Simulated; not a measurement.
Values are calculated unless marked as measured or tabulated.
How relativity changes the ionisation of the nobelium ion No+ ([Rn] 5f14 7s1) to No2+ ([Rn] 5f14). Spin-unpolarised spherical Kohn-Sham, PBE, point nucleus unless stated (finite: rms radius 5.8989 fm), a radial shooting solver on a logarithmic mesh with Libxc functionals. A level marked "c x" has the speed of light scaled by that factor.

level                        E(No+) (hartree)  E(No2+) (hartree)  IE (eV)   HOMO  <r> HOMO (bohr)
non-rel.                          -32794.3779        -32793.9921   10.500     7s            4.118
scalar-rel.                       -36592.2402        -36591.7646   12.940     7s            3.408
scalar-rel., finite nucleus       -36541.4015        -36540.9273   12.902     7s            3.417
Dirac                             -36811.8120        -36811.3357   12.960  7s1/2            3.411
Dirac, finite nucleus             -36759.4625        -36758.9876   12.923  7s1/2            3.419
Dirac, c x 1.25                   -35020.7232        -35020.2922   11.728  7s1/2            3.718
Dirac, c x 2                      -33563.8274        -33563.4272   10.890  7s1/2            3.979
Dirac, c x 3                      -33123.6220        -33123.2302   10.663  7s1/2            4.058

NIST Atomic Spectra Database: 12.93 eV (theoretical). The relativistic part of the total energy of No+ is -3965 hartree (Dirac, finite nucleus), 12 % of the non-relativistic value. Spin polarisation and multiplet splitting of open shells are left out at every level.

Beside tabulated values, note that relativity, absent from the non-relativistic runs, is large for the heavy elements, and spin-unpolarised runs miss the spin-polarisation part of the exchange energy of open shells, and scalar-relativistic runs lack spin-orbit coupling.

Time and hardware: 16 timed runs behind this needed 0.17 to 0.31 s of wall time each (median 0.25 s), on one thread (processor not recorded).
